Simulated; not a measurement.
The plutonium ion Pu+, configuration [Rn] 5f6 7s0.5 6f0.5 (fractional occupations, a model configuration).

Method: scalar-relativistic Kohn-Sham, LDA (Slater exchange, Perdew-Wang correlation), spin-polarised, spherical densities, finite nucleus; open shells are filled with parallel spins first (spin-orbit coupling, left out, can overturn this in heavy ions); Fermi nuclear charge, rms radius 5.8948 fm; computed with a radial shooting solver on a logarithmic mesh with Libxc functionals.

Energy parts (hartree):
| part | energy |
|---|---|
| total | -29534.4240 |
| kinetic | 34988.5803 |
| electron-nucleus | -74993.1800 |
| Hartree | 10946.3707 |
| exchange-correlation | -476.1950 |

Orbitals (lengths in bohr, moments of r in powers of bohr; r(90%) holds 90 % of the orbital's charge):
\begin{tabular}{lrrrr}
orbital & occ. & eigenvalue (hartree) & r(90%) & <r> \\ \hline
1s up & 1 & -4486.825 & 0.0246 & 0.01323 \\
1s down & 1 & -4486.825 & 0.0246 & 0.01323 \\
2s up & 1 & -846.2052 & 0.0868 & 0.05553 \\
2s down & 1 & -846.2040 & 0.0868 & 0.05553 \\
2p up & 3 & -698.5598 & 0.0851 & 0.05201 \\
2p down & 3 & -698.5587 & 0.0851 & 0.05201 \\
3s up & 1 & -215.3149 & 0.211 & 0.1433 \\
3s down & 1 & -215.2944 & 0.211 & 0.1433 \\
3p up & 3 & -174.5243 & 0.221 & 0.1480 \\
3p down & 3 & -174.5031 & 0.221 & 0.1479 \\
3d up & 5 & -140.1075 & 0.208 & 0.1347 \\
3d down & 5 & -140.0904 & 0.208 & 0.1347 \\
4s up & 1 & -55.68341 & 0.443 & 0.3096 \\
4s down & 1 & -55.66801 & 0.443 & 0.3096 \\
4p up & 3 & -42.35920 & 0.482 & 0.3343 \\
4p down & 3 & -42.34495 & 0.482 & 0.3343 \\
4d up & 5 & -29.30404 & 0.512 & 0.3464 \\
4d down & 5 & -29.28843 & 0.512 & 0.3463 \\
4f up & 7 & -15.60619 & 0.526 & 0.3406 \\
4f down & 7 & -15.58433 & 0.526 & 0.3404 \\
5s up & 1 & -12.68825 & 0.903 & 0.6398 \\
5s down & 1 & -12.61818 & 0.901 & 0.6385 \\
5p up & 3 & -8.51532 & 1.03 & 0.7217 \\
5p down & 3 & -8.42626 & 1.02 & 0.7198 \\
5d up & 5 & -4.22655 & 1.23 & 0.8449 \\
5d down & 5 & -4.11886 & 1.23 & 0.8425 \\
5f up & 6 & -0.41372 & 2.27 & 1.382 \\
5f down & 0 & -0.30622 & 2.43 & 1.448 \\
6s up & 1 & -2.14604 & 2.01 & 1.413 \\
6s down & 1 & -2.03553 & 2.03 & 1.424 \\
6p up & 3 & -1.16109 & 2.55 & 1.761 \\
6p down & 3 & -1.07370 & 2.59 & 1.788 \\
6d up & 0 & -0.33473 & 4.41 & 2.886 \\
6d down & 0 & -0.28642 & 4.68 & 3.033 \\
6f up & 0.5 & -0.07813 & 14.0 & 9.695 \\
6f down & 0 & -0.06885 & 15.2 & 10.53 \\
7s up & 0.5 & -0.39886 & 5.17 & 3.598 \\
7s down & 0 & -0.36135 & 5.35 & 3.703 \\
7p up & 0 & -0.23740 & 7.11 & 4.888 \\
7p down & 0 & -0.21130 & 7.50 & 5.133 \\
7f up & 0 & -0.03853 & 24.2 & 16.64 \\
7f down & 0 & -0.03446 & 26.4 & 18.17 \\
\end{tabular}

The highest occupied level is 6f up at -2.126 eV. The configuration is held as typed, so some empty levels lie below it. Spin moment in Bohr magnetons: 7. Summed over all electrons, <r^2> = 117.0 bohr^2, which gives a Langevin (diamagnetic) susceptibility term of -92.6 x 10^-6 cm^3/mol. The electron density at the nucleus is 7.99e+06 e/bohr^3 (large components only). The density falls to 0.001 e/bohr^3 at r = 4.19 bohr.

Time and hardware: the run behind this took 0.49 s (wall time) on one thread (processor not recorded).
